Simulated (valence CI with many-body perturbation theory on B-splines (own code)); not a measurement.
Values are calculated unless marked as measured or tabulated.
## Pa86+: magnetic and hyperfine properties of the levels

Level of theory: relativistic CI+MBPT: three valence electrons over a frozen Dirac-Fock core [He], radial functions for each j: 11 s, 11 p, 10 d, 8 f, 5 g, 2 h, with the one-electron correlation potential Σ1 (screened to all orders), the two-electron term Σ2, the three-electron term Σ3, Breit, model QED; selected single and double excitations, second order for the rest, scaled by the run's own slope (own B-spline code, finite nucleus).

No measured spectrum was set against this ion. As an estimate, large intervals hold to a few tenths of a per cent, small ones and those within an open d or f shell to about a per cent.

A/g_I is the dipole constant over the nuclear g factor μ/I (μ in nuclear magnetons, uniformly magnetised nucleus), B/Q the quadrupole constant per barn. Both hold the static response of the core; the bare values leave it out. Large factors of s and p1/2 electrons are usually good to 5 to 10 %; those of open d and f shells near neutrality can be off by tens of per cent, and small factors of p3/2, d and f electrons come from cancelling terms and can be off by a factor of two or in sign, in half-filled shells by more. B is blank for J = 1/2, where it vanishes, and for nearly pure S terms. Energies count from the lowest level.

Levels are named by their leading jj configuration (3d3/2^4 stands for four electrons in 3d with j = 3/2), which in mixed levels can hold well under half, so a name can repeat and another be missing. Letters in brackets count levels of one name in rising energy.

| Level | E (× 10³ cm⁻¹) | g | A/g_I (MHz) | A/g_I bare | B/Q (MHz/b) | B/Q bare |
| --- | --- | --- | --- | --- | --- | --- |
| (2s^2 2p1/2) J=1/2 | 0.00 | 0.583 | 2.30e+07 | 2.29e+07 |  |  |
| (2s 2p1/2^2) J=1/2 | 3204.5 | 1.958 | 6.62e+07 | 6.55e+07 |  |  |
| (2s^2 2p3/2) J=3/2 | 31244 | 1.277 | 1690000 | 1720000 | 3490000 | 3500000 |
| (2s 2p1/2 2p3/2) J=3/2 [a] | 33522 | 1.591 | 1.49e+07 | 1.48e+07 | 2730000 | 2740000 |
| (2s 2p1/2 2p3/2) J=5/2 | 33870 | 1.273 | 1.89e+07 | 1.88e+07 | 3220000 | 3230000 |
| (2s 2p1/2 2p3/2) J=3/2 [b] | 34701 | 0.957 | -77100 | 22100 | 1640000 | 1640000 |
| (2s 2p1/2 2p3/2) J=1/2 | 34702 | 1.276 | -2.70e+07 | -2.66e+07 |  |  |
| (2p1/2^2 2p3/2) J=3/2 | 37975 | 1.284 | 1590000 | 1660000 | 3410000 | 3420000 |
| (2s 2p3/2^2) J=5/2 | 64914 | 1.400 | 1.47e+07 | 1.46e+07 | 255000 | 256000 |
| (2s 2p3/2^2) J=1/2 | 66100 | 1.904 | 6.67e+07 | 6.61e+07 |  |  |
| (2s 2p3/2^2) J=3/2 | 66105 | 1.148 | -1.13e+07 | -1.12e+07 | -207000 | -208000 |
| (2p1/2 2p3/2^2) J=3/2 | 68663 | 1.416 | -2690000 | -2580000 | 103000 | 103000 |
| (2p1/2 2p3/2^2) J=5/2 | 68829 | 1.139 | 5910000 | 5940000 | -8460 | -8460 |
| (2p1/2 2p3/2^2) J=1/2 | 69480 | 0.583 | 2.31e+07 | 2.30e+07 |  |  |
| (2p3/2^3) J=3/2 | 100380 | 1.271 | 1630000 | 1700000 | -3530000 | -3540000 |
| (2s^2 3s) J=1/2 | 141570 | 1.968 | 1.97e+07 | 1.95e+07 |  |  |
| (2s^2 3p1/2) J=1/2 | 142590 | 0.641 | 7060000 | 7040000 |  |  |
| (2s 2p1/2 3s) J=1/2 [a] | 143720 | 2.343 | 3.88e+07 | 3.85e+07 |  |  |
| (2s 2p1/2 3s) J=3/2 | 143990 | 1.497 | 3.65e+07 | 3.62e+07 | -159000 | -159000 |
| (2s 2p1/2 3s) J=1/2 [b] | 144360 | 0.641 | 3.40e+07 | 3.38e+07 |  |  |
| (2s 2p1/2 3p1/2) J=1/2 [a] | 144570 | 0.237 | -3110000 | -2980000 |  |  |
| (2s 2p1/2 3p1/2) J=3/2 | 144840 | 1.052 | 3.23e+07 | 3.21e+07 | -154000 | -154000 |
| (2s 2p1/2 3p1/2) J=1/2 [b] | 145400 | 1.867 | 6.76e+07 | 6.69e+07 |  |  |
| (2p1/2^2 3s) J=1/2 | 147470 | 1.970 | 1.92e+07 | 1.91e+07 |  |  |
| (2p1/2^2 3p1/2) J=1/2 | 148250 | 0.631 | 7140000 | 7120000 |  |  |
| (2s^2 3p3/2) J=3/2 | 151810 | 1.309 | 525000 | 538000 | 1120000 | 1120000 |
| (2s^2 3d3/2) J=3/2 | 152400 | 0.775 | 329000 | 329000 | 217000 | 218000 |
| (2s 2p1/2 3p3/2) J=3/2 [a] | 153950 | 1.376 | 2770000 | 2760000 | 1100000 | 1100000 |
| (2s 2p1/2 3p3/2) J=5/2 | 154230 | 1.285 | 1.76e+07 | 1.74e+07 | 933000 | 934000 |
| (2s 2p1/2 3p3/2) J=3/2 [b] | 154300 | 1.227 | 1.01e+07 | 1.01e+07 | 349000 | 350000 |
| (2s 2p1/2 3p3/2) J=1/2 | 154330 | 1.339 | -2.91e+07 | -2.88e+07 |  |  |
| (2s 2p1/2 3d3/2) J=3/2 [a] | 154430 | 0.577 | -5240000 | -5170000 | 211000 | 212000 |
| (2s^2 3d5/2) J=5/2 | 154700 | 1.182 | 864000 | 858000 | 261000 | 263000 |
| (2s 2p1/2 3d3/2) J=5/2 | 154720 | 0.974 | 1.82e+07 | 1.80e+07 | 69500 | 70500 |
| (2s 2p1/2 3d3/2) J=3/2 [b] | 154890 | 1.110 | 1.77e+07 | 1.75e+07 | 160000 | 161000 |
| (2s 2p1/2 3d3/2) J=1/2 | 154920 | 0.448 | -2.95e+07 | -2.92e+07 |  |  |
| (2s 2p1/2 3d5/2) J=5/2 [a] | 156780 | 1.285 | 3870000 | 3830000 | 230000 | 231000 |
| (2s 2p1/2 3d5/2) J=7/2 | 157060 | 1.201 | 1.30e+07 | 1.28e+07 | 64500 | 65700 |
| (2s 2p1/2 3d5/2) J=3/2 | 157170 | 1.147 | -1.60e+07 | -1.58e+07 | 208000 | 209000 |
| (2s 2p1/2 3d5/2) J=5/2 [b] | 157180 | 1.073 | 1540000 | 1540000 | 307000 | 308000 |

(1) Take the isotope of mass number 231, with I = 3/2, μ = 1.99 μN and Q = -1.72 b. What is the hyperfine structure of (2s 2p1/2 2p3/2) J=1/2?

Results:

(1) From the table A = -3.58e+07 MHz. Shifts from the centre of gravity in MHz: F = 1: 4.48e+07, F = 2: -2.68e+07.

The calculation behind this took 60 s on one thread of AMD EPYC 7R43 (Zen 3). The host was shared with other jobs.
